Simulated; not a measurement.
Reactions of BrCl$_{2}$GeH (`[Cl][GeH]([Cl])[Br]`).

Calculated with an electronic-structure code (gas phase, PBE0-D4/def2-TZVP geometries, no zero-point term in ΔE). CCSD(T)/CBS adds triple-zeta CCSD(T) − MP2 to the extrapolated MP2 energy (def2 sets, frozen cores). This one scheme is used for every species, atoms too. Double bonds are as drawn, so ΔE can hold a change between cis and trans. DFT in def2-TZVPP. No spin–orbit coupling; open shells (•) take unrestricted orbitals. Spin–orbit coupling would lower the free atoms: clearly for Br. For Br, Ge outer-core shells are correlated without core-valence functions, so the limit isn't a true one: a few kJ/mol of doubt a bond, and 10 to 20 or more in all where bonds break to atoms. Scalar relativity is left out up to krypton. Each species was taken in one conformer, which may not be the lowest.

| reaction | MP2/CBS(def2) (kJ/mol) | ωB97X-V (kJ/mol) | ωB97M-V (kJ/mol) | r2SCAN-D4 (kJ/mol) | CCSD(T)/CBS(def2) (kJ/mol) |
| --- | --- | --- | --- | --- | --- |
| `[Cl][GeH]([Cl])[Br]` → `[Cl][Ge][Br]` + HCl | 124 | 126 | 109 | 119 | 110 |
| `[Cl][GeH]([Cl])[Br]` + H₂O → `[OH][GeH]([Cl])[Cl]` + HBr | 43 | 32 | 35 | 34 | 38 |
| `[Cl][GeH]([Cl])[Br]` → `ClBr` + `[Cl][GeH]` | 422 | 402 | 386 | 408 | 392 |
| `[Cl][GeH]([Cl])[Br]` → Br• + `[Cl][GeH][Cl]`• | 391 | 356 | 346 | 349 | 370 |
| `[Cl][GeH]([Cl])[Br]` + `[CH3][GeH2][F]` → `[Cl][GeH2][Br]` + `[CH3][GeH]([F])[Cl]` | -16 | -18 | -18 | -18 | -17 |
| `[Cl][GeH]([Cl])[Br]` + `C[CH2][Al]([OH])[Cl]` → `[OH][GeH]([Cl])[Cl]` + `C[CH2][Al]([Cl])[Br]` | 11 | 9 | 12 | 11 | 10 |
| `[Cl][GeH]([Cl])[Br]` + `[SiH3]/C=C\CCl` → `Cl[CH2][GeH]([Cl])[Cl]` + `[SiH3]/C=C/Br` | 104 | 107 | 108 | 107 | 105 |
| `[Cl][GeH]([Cl])[Br]` + H–F → `[F][GeH]([Cl])[Br]` + HCl | 19 | 4 | 7 | 5 | 13 |

Largest T1 diagnostic: 0.013, for `[Cl][GeH]`.

Wall times of runs on species here (2 to 12 atoms): PBE0-D4/def2-TZVPP single point (19 runs), 0.15 to 8 s each; B97M-V/def2-TZVPP single point (18 runs), 0.45 to 20 s each; PBE0-D4/def2-TZVP relaxation (19 runs), 0.65 to 91 s each; PBE0-D4/def2-TZVP vibrational analysis (18 runs), 0.8 s to 5.9 min each. They ran on 2 to 4 threads of various AMD EPYC and Arm Neoverse processors (where recorded). Some hosts were shared with other jobs. The program was a development build.
